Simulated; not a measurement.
System: Cr, charge 0, quintet.

Wanted: septet-quintet gap (Cr (septet) against Cr (quintet), E(septet) - E(quintet)), in eV. Radicals and triplets start from unrestricted determinants; spin-orbit coupling is neglected. The -DK rows use spin-free X2C, correlate 3s3p of the metal (1s2s2p frozen) and give its partners the cc-pVXZ-DK valence sets. CBS(X,Y): correlation extrapolated as X^-3, Hartree-Fock from the larger set. A bracket is a step between two methods taken in the basis named. The functionals are non-relativistic, so their misses hold any scalar relativity. Double hybrids freeze cores in their MP2 part. The UHF reference of Cr ([Cr], quintet) is spin-contaminated (<S^2> up to 1.00 over the pure value in the sets run). Open-shell metal atoms are single determinants, not pure terms.

CCSD(T)/CBS(cc-pwCVTZ-DK,cc-pwCVQZ-DK) + [CCSDT(Q) - CCSD(T)]/cc-pwCVTZ-DK gives -0.98 eV.

Task: How far off this value is PBE/def2-TZVPD, in which direction, and how far these levels: r2SCAN/def2-TZVPD, B3LYP/def2-TZVPD, PBE0/def2-TZVPD, B2PLYP/def2-TZVPD, CCSD(T)/CBS(cc-pwCVTZ-DK,cc-pwCVQZ-DK)?

Result: PBE gives -1.21 eV, 0.23 eV below it. Differences of the others: r2SCAN/def2-TZVPD -0.40; B3LYP/def2-TZVPD 0.20; PBE0/def2-TZVPD -0.15; B2PLYP/def2-TZVPD 0.27; CCSD(T)/CBS(cc-pwCVTZ-DK,cc-pwCVQZ-DK) 0.25 eV.
